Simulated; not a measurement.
Reactions of `CN[SiH](N)S`.

Computed with an electronic-structure code on PBE0-D4/def2-TZVP structures; ΔE is electronic, products minus reactants. CBS: MP2 limit from def2 TZ/QZ plus the TZ coupled-cluster correction, frozen cores. This one scheme is used for every species. DFT in def2-TZVPP. B3LYP here is the variant with VWN-RPA as its local correlation; programs differ in this. Elements past krypton have def2 core potentials. For Sn, V outer-core shells are correlated without core-valence functions, which leaves a few kJ/mol of doubt a bond. Scalar relativity is left out up to krypton. One conformer a species, not always the lowest.

```tsv
reaction	CCSD(T)/CBS(def2) (kJ/mol)
`CN[SiH](N)S` + `C[O][SnH]([NH2])[F]` → `N[SiH](N)S` + `C[NH][SnH]([F])[O]C`	4
`CN[SiH](N)S` + `C=C(O)F` → `CN[SiH](N)O` + `C=C(F)S`	-40
`CN[SiH](N)S` + `CB(N)Cl` → `N[SiH](S)Cl` + `CNB(C)N`	-35
`CN[SiH](N)S` + `CCF` → `C[SiH](N)S` + `CNCF`	58
`CN[SiH](N)S` + CH₄ → `C[SiH](N)S` + CH₃NH₂	?
`CN[SiH](N)S` + `O[SiH2][SiH]([SiH3])Cl` → `CN[SiH](N)[SiH3]` + `O[SiH2][SiH](S)Cl`	?
`CN[SiH](N)S` + `OC(F)(F)F` → `N[SiH](F)S` + `CNC(O)(F)F`	-109
`CN[SiH](N)S` + `[CH3][V](=[NH])([Cl])[Cl]` → `CN[SiH](C)S` + `[NH]=[V]([NH2])([Cl])[Cl]`	-28
`CN[SiH](N)S` + `O[CH2][SnH3]` → `N[SiH](O)S` + `CN[CH2][SnH3]`	-78
`CN[SiH](N)S` + `CCO[SiH3]` → `CN[SiH](C)N` + `[SiH3]OCS`	?
```

**Question.** Fill in the missing values. (Estimate.)

**Answer.** The program gave: `CN[SiH](N)S` + CH₄ → `C[SiH](N)S` + CH₃NH₂: +73.1 kJ/mol; `CN[SiH](N)S` + `O[SiH2][SiH]([SiH3])Cl` → `CN[SiH](N)[SiH3]` + `O[SiH2][SiH](S)Cl`: +23.7 kJ/mol; `CN[SiH](N)S` + `CCO[SiH3]` → `CN[SiH](C)N` + `[SiH3]OCS`: +87.1 kJ/mol.

Largest T1 diagnostic: 0.030, for `[CH3][V](=[NH])([Cl])[Cl]`, so its coupled-cluster energy is less sure.

Wall-clock times of runs on species here (5 to 15 atoms): PBE0-D4/def2-TZVPP single point (30 runs), 0.25 to 7 s each on 2 to 4 threads, plus one NVIDIA H100 GPU for 2 of the runs; PBE0-D4/def2-TZVP vibrational analysis (20 runs), 1.7 s to 4.4 min each on 2 to 4 threads. They ran on various AMD EPYC, Arm Neoverse and Intel Xeon processors (where recorded). Some hosts and some GPUs were shared, and the program was a development build.
